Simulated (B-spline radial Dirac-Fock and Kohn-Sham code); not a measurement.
## Auger decay of the M1 hole in Th⁺

System: the Th⁺ ion in the configuration [Rn] 6d1 7s2.

Level of theory: a relativistic independent-particle model: LDA orbitals of the hole state, radiative multipoles to third order, Auger rates from the Coulomb interaction with a continuum orbital, Dirac-Fock energies; an atomic code on a B-spline grid. Kinetic energies are configuration averages from the vacuum level; the two-hole energies are estimated from single-hole states.

```
transition  kinetic energy (eV)  width (meV)  share (%)
   M1-M2O1                12.14          302        1.6
   M1-M2O2                76.13          306        1.6
   M1-M3N3                103.6          924        4.8
   M1-M2O3                123.9          377        2.0
   M1-M2O5                228.6          267        1.4
   M1-M4N1                295.9          524        2.7
   M1-M3N5                395.4          530        2.7
   M1-M5N1                454.8          719        3.7
   M1-M3N6                730.7         4130       21.4
   M1-M3N7                741.2         5020       26.0
   M1-M5N3                821.4          235        1.2
   M1-M3O2                859.8          236        1.2
   M1-M5N4               1074.7          259        1.3
   M1-M5N5               1114.7          352        1.8
   M1-M5N6               1449.7          236        1.2
   M1-M5N7               1461.1          357        1.8
```

Coster-Kronig rates are the weakest part of this model and often come out 1.5 to 2.5 times too large. The listed channels hold 76 % of the non-radiative rate. Summed by principal shells, of 19.3 eV in all: MMN 75.6 %, MMO 14.1 %, MNN 6.3 %, MMP 1.9 %, MNO 1.5 %.

Values without a named source are computed, but for edge energies of neutral atoms, which are taken from tables.
